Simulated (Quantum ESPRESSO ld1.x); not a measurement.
Species: Np+. Configuration: [Rn] 5f5 6d1 (not the ground configuration).

All-electron calculation, Dirac Kohn-Sham, relativistic LDA (MacDonald-Vosko exchange, VWN5 correlation), spin-unpolarised, spherical densities, point nucleus; open shells are shared between the two j in proportion to 2j + 1. Program: ld1.x of Quantum ESPRESSO 7.5.

Energy parts (Ry):
total: -57588.50
kinetic: 70763.29
electron-nucleus: -148997.38
Hartree: 21450.93
exchange-correlation: -805.35

Orbitals (lengths in bohr, moments of r in powers of bohr; <r^-3> diverges for s and p1/2):
orbital     occ.  eigenvalue (Ry)       <r^4>      <r>  <r^-3>
1s1/2          2         -8672.77   1.878e-07  0.01349       -
2s1/2          2         -1627.96  0.00002534  0.05582       -
2p1/2          2         -1570.44  0.00001448  0.04517       -
2p3/2          4         -1278.08  0.00002766  0.05548   36350
3s1/2          2         -412.804   0.0008993   0.1453       -
3p1/2          2         -386.701   0.0007614   0.1364       -
3p3/2          4         -319.046    0.001220   0.1550    9063
3d3/2          4         -278.033   0.0007679   0.1334    1620
3d5/2          6         -264.304   0.0008789   0.1389    1241
4s1/2          2         -105.931     0.01815   0.3155       -
4p1/2          2         -94.1342     0.01843   0.3136       -
4p3/2          4         -76.3665     0.02832   0.3503    2406
4d3/2          4         -57.6437     0.02942   0.3462   404.6
4d5/2          6         -54.3689     0.03312   0.3572   301.4
4f5/2          6         -29.6239     0.03454   0.3450   75.10
4f7/2          8         -28.7584     0.03658   0.3504   70.19
5s1/2          2         -23.7919      0.3227   0.6548       -
5p1/2          2         -19.1641      0.3864   0.6804       -
5p3/2          4         -14.8748      0.6019   0.7600   578.1
5d3/2          4         -8.11649       1.017   0.8489   80.45
5d5/2          6         -7.47747       1.163   0.8774   58.98
6s1/2          2         -3.81508       8.144    1.456       -
6p1/2          2         -2.49348       13.76    1.638       -
6p3/2          4         -1.82506       25.22    1.897   84.98
5f5/2    2.14286         -0.52275       21.38    1.479   6.036
6d3/2        0.4         -0.49543       225.5    3.084   4.723
6d5/2        0.6         -0.45951       278.7    3.255   3.229
5f7/2    2.85714         -0.45779       27.79    1.548   5.380

The highest occupied level is 5f7/2 at -6.229 eV. Summed over all electrons, <r^2> = 71.96 bohr^2, which gives a Langevin (diamagnetic) susceptibility term of -57 x 10^-6 cm^3/mol. The density falls to 0.001 e/bohr^3 at r = 4.37 bohr.

The calculation behind this needed 2.2 s (wall time) on one thread (processor not recorded).
